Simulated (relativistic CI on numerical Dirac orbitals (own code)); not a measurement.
# Electric-dipole transitions in Sg⁸⁸⁺

Calculated at this level of theory: Dirac-Coulomb-Breit CI, KLI orbitals optimised for each configuration, model QED, unscaled Slater integrals (own radial code, finite nucleus).

Configurations in the expansion (outside the closed core [Ne]): 3s2 3p6, 3s2 3p5 3d, 3s 3p6 3d, 3s2 3p5 4s, 3s2 3p5 4p, 3s2 3p5 4d, 3s2 3p5 4f, 3s 3p6 4s, 3p6 3d2, 3p5 3d3, 3p5 3d2 4s, 3p5 3d2 4p, 3p5 3d2 4d, 3p5 3d2 4f, 3p6 3d 4s, 3p5 3d 4s2, 3p5 3d 4s 4p, 3p5 3d 4s 4d, 3p5 3d 4s 4f. Double excitations out of closed p, d and f shells are left out; levels of such configurations are missing from the list, as are those of other unlisted configurations, and high levels can miss mixing partners.

```tsv
λ vac (nm)	Lower	Upper	A (s⁻¹)	gf	Branching (%)
0.14548	3s2 3p6 1S_0 [1]	3s2 3p5 4d 3D°_1 [134]	3.81e+14	3.63e-01	95.8
0.18986	3s2 3p6 1S_0 [1]	3s2 3p5 4d 1P°_1 [42]	1.00e+15	1.62e+00	99.8
0.19713	3s2 3p5 3d 3F°_2 [10]	3s2 3p5 4f 3G_3 [137]	1.01e+15	4.12e+00	93.8
0.19742	3s2 3p5 3d 3P°_0 [2]	3s2 3p5 4f 3D_1 [44]	5.14e+14	9.00e-01	46.6
0.19752	3s2 3p5 3d 3F°_3 [4]	3s2 3p5 4f 3F_3 [48]	2.03e+14	8.31e-01	18.9
0.19764	3s2 3p5 3d 3P°_1 [3]	3s2 3p5 4f 3D_2 [46]	6.21e+14	1.82e+00	57.2
0.19777	3s2 3p5 3d 3D°_2 [5]	3s2 3p5 4f 3F_3 [48]	8.02e+14	3.29e+00	74.6
0.19779	3s2 3p5 3d 3F°_3 [4]	3s2 3p5 4f 3G_4 [45]	1.00e+15	5.29e+00	93.7
0.19793	3s2 3p5 3d 3D°_2 [5]	3s2 3p5 4f 3D_2 [46]	3.52e+14	1.03e+00	32.4
0.19805	3s2 3p5 3d 3P°_1 [3]	3s2 3p5 4f 3D_1 [44]	4.85e+14	8.56e-01	44.1
0.19872	3s2 3p5 3d 3D°_1 [11]	3s2 3p5 4f 3F_2 [140]	8.93e+14	2.64e+00	83.0
0.20853	3s2 3p5 3d 3F°_4 [6]	3s2 3p5 4f 3F_4 [68]	1.07e+14	6.29e-01	10.7
0.20867	3s2 3p5 3d 1D°_2 [7]	3s2 3p5 4f 1D_2 [70]	1.65e+14	5.38e-01	16.4
0.20869	3s2 3p5 3d 3P°_2 [14]	3s2 3p5 4f 3D_3 [145]	9.70e+14	4.43e+00	95.1
0.20888	3s2 3p5 3d 3F°_3 [15]	3s2 3p5 4f 3G_4 [146]	1.01e+15	5.94e+00	100.0
0.20910	3s2 3p5 3d 3F°_4 [6]	3s2 3p5 4f 3G_5 [64]	1.01e+15	7.28e+00	100.0
0.20914	3s2 3p5 3d 1D°_2 [7]	3s2 3p5 4f 1F_3 [66]	8.34e+14	3.83e+00	81.9
0.20947	3s2 3p5 3d 3D°_3 [8]	3s2 3p5 4f 3F_4 [68]	8.99e+14	5.32e+00	89.3
0.20974	3s2 3p5 3d 3D°_3 [8]	3s2 3p5 4f 1F_3 [66]	1.79e+14	8.25e-01	17.5
0.21093	3s2 3p5 3d 1P°_1 [9]	3s2 3p5 4f 1D_2 [70]	8.09e+14	2.70e+00	80.6
0.23860	3s2 3p6 1S_0 [1]	3s2 3p5 4s 1P°_1 [19]	2.16e+14	5.53e-01	99.7
0.23987	3p6 3d2 3F_2 [22]	3p5 3d2 4s 3G°_3 [186]	2.15e+14	1.30e+00	n/a
0.47280	3p6 3d2 3F_2 [22]	3p5 3d3 3D°_1 [133]	1.14e+14	1.14e+00	n/a
0.47577	3p6 3d2 1G_4 [34]	3p5 3d3 1F°_3 [152]	8.67e+13	2.06e+00	n/a
0.47673	3s2 3p6 1S_0 [1]	3s2 3p5 3d 3D°_1 [11]	9.03e+13	9.23e-01	99.9
0.47730	3p6 3d2 3F_3 [31]	3p5 3d3 3D°_2 [147]	8.54e+13	1.46e+00	n/a
0.47809	3p6 3d2 1G_4 [34]	3p5 3d3 1G°_4 [149]	1.03e+14	3.18e+00	n/a
0.47962	3p6 3d2 3F_4 [63]	3p5 3d3 3G°_5 [165]	8.21e+13	3.12e+00	n/a
0.48423	3p6 3d2 3F_2 [22]	3p5 3d3 3F°_2 [131]	6.43e+13	1.13e+00	n/a
0.48476	3s2 3p5 3d 1D°_2 [7]	3s 3p6 3d 1D_2 [17]	5.99e+13	1.06e+00	39.6
0.48720	3s2 3p5 3d 3F°_3 [4]	3s 3p6 3d 3D_2 [13]	1.08e+14	1.92e+00	70.3
0.48725	3s2 3p5 4s 3P°_2 [18]	3s 3p6 4s 3S_1 [127]	1.33e+14	1.42e+00	82.4
0.48748	3s2 3p5 3d 3F°_4 [6]	3s 3p6 3d 3D_3 [16]	9.90e+13	2.47e+00	65.1
0.48801	3s2 3p5 3d 3D°_3 [8]	3s 3p6 3d 1D_2 [17]	4.77e+13	8.51e-01	31.5
0.48873	3s2 3p5 3d 3D°_2 [5]	3s 3p6 3d 3D_2 [13]	3.76e+13	6.72e-01	24.5
0.48932	3s2 3p5 3d 3P°_1 [3]	3s 3p6 3d 3D_1 [12]	6.22e+13	6.70e-01	41.2
0.49113	3s2 3p5 3d 3D°_2 [5]	3s 3p6 3d 3D_1 [12]	6.29e+13	6.82e-01	41.7
0.49270	3s2 3p5 3d 3D°_3 [8]	3s 3p6 3d 3D_3 [16]	4.09e+13	1.04e+00	26.9
0.49710	3s2 3p5 3d 1P°_1 [9]	3s 3p6 3d 1D_2 [17]	4.28e+13	7.93e-01	28.3
1.2170	3s2 3p5 4p 3D_2 [21]	3s2 3p5 4d 3F°_3 [38]	1.63e+13	2.54e+00	95.4
1.2556	3s2 3p5 4s 3P°_2 [18]	3s2 3p5 4p 3D_3 [25]	1.62e+13	2.69e+00	22.8
1.4132	3s2 3p6 1S_0 [1]	3s2 3p5 3d 1P°_1 [9]	6.27e+12	5.64e-01	100.0
1.4307	3p6 3d2 1G_4 [34]	3p5 3d3 1G°_4 [106]	6.41e+12	1.77e+00	n/a
1.4327	3p6 3d2 3F_2 [22]	3p5 3d3 3G°_3 [71]	5.44e+12	1.17e+00	n/a
3.5593	3s2 3p5 4p 3D_3 [25]	3s2 3p5 4d 3F°_4 [40]	8.78e+11	1.50e+00	54.5
```

Terms are leading LS components. Brackets give the number of a level in order of energy, since labels repeat. The list gives strong lines, with weight on those to low levels, without lines whose two gauges differ by over a factor of 2.5, among the lowest 200 of 1944 levels, so that lines to higher ones, which can be the strongest, are missing. Levels whose partners in the same complex of configurations lie outside the list can be far off, and so can their lines. Rates are taken at the computed energies, electric ones in the length gauge.

At this charge energies of transitions that change n are usually good to better than 1 %, and those within a shell (Δn = 0) to a few per cent.

Question: From the table, what is the radiative lifetime of 3s 3p6 3d 1D_2?

Answer: The listed rates from this level add up to about 1.50e+14 s⁻¹, 99 % of its decay; with all channels τ = 6.61e-15 s.

LS names give the leading component of a level, which can be under half, so a name can repeat, a term be missing and a line seem to break the LS rules.

The run behind this took 1.1 s of wall time on one thread of Intel Xeon 6975P-C (Granite Rapids). The host was shared with other jobs, which can slow a run.
